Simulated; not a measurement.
Mean bond length (Å) of eight boron compounds: PBE-D3(BJ) beside PBE0-D3(BJ), computed with an electronic-structure code for isolated molecules in the bases named; differences from unrounded values. The eight are the first of their class met in an unordered collection, after screening for sound electronic states; none was chosen by its value. Each level has its own optimised geometry.

```
molecule                                                     basis  PBE0-D3(BJ)
--------------------------------------------------------  --------  -----------
2-hydroxy-1,3,2-dioxaborolane (C2H5BO3), SMILES OB1OCCO1  def2-SVP        1.258
C₃H₅BF₂, SMILES C=C(F)B(C)F                               def2-SVP        1.263
C₃H₅BN₂, SMILES B1(N)C=CN=C1                              def2-SVP        1.268
C3H3BO2, SMILES C#CB(O)C=O                                def2-SVP        1.260
C₂H₅BN₂, SMILES NB1C=NC1                                  def2-SVP        1.268
C2H4BFO2, SMILES [C@H]1(COB1F)O                           def2-SVP        1.293
C₄H₁₀BN, SMILES CNB1CCC1                                  def2-SVP        1.254
C₄H₈BN, SMILES NB1CC=CC1                                  def2-SVP        1.256
```

Task: Estimate the PBE-D3(BJ) values and say how PBE-D3(BJ) differs from PBE0-D3(BJ) over the set. (The exact figures need the calculation; the answer reports its results.)

Result: 
```csv
molecule,PBE-D3(BJ),difference
"2-hydroxy-1,3,2-dioxaborolane (C2H5BO3), SMILES OB1OCCO1",1.269,0.011
"C₃H₅BF₂, SMILES C=C(F)B(C)F",1.272,0.009
"C₃H₅BN₂, SMILES B1(N)C=CN=C1",1.277,0.009
"C3H3BO2, SMILES C#CB(O)C=O",1.270,0.010
"C₂H₅BN₂, SMILES NB1C=NC1",1.278,0.010
"C2H4BFO2, SMILES [C@H]1(COB1F)O",1.305,0.012
"C₄H₁₀BN, SMILES CNB1CCC1",1.262,0.009
"C₄H₈BN, SMILES NB1CC=CC1",1.264,0.008
```
PBE-D3(BJ) lies below PBE0-D3(BJ) in 0 and above it in 8 of the eight; the mean signed difference is 0.010 and the largest 0.012 Å.
